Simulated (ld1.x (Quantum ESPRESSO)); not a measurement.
# Building the TM potential for V (Wu–Cohen, scalar-relativistic).

V (Z = 23), norm-conserving Troullier–Martins (Kleinman–Bylander form), made with ld1.x (Quantum ESPRESSO) 7.5 (Wu–Cohen, scalar-relativistic). Core [Ar], reference 3d3 4s2 4p0. Waves: 4p (bound, empty): rc 3.10 bohr; 3d (bound): rc 1.25 bohr; 4s (bound): rc 2.40 bohr. Local part: the s channel. Core correction: none.

Problem. Does the generator finish with these settings?

Solution. No. ld1.x (Quantum ESPRESSO) 7.5 stopped with "run_pseudo: Errors in PS-KS equation": the pseudo-atom solver did not find the valence states with the expected number of nodes, which is the usual sign of a ghost state.

Cost: the run behind this lasted 0.34 s of wall time on one thread (processor not recorded).
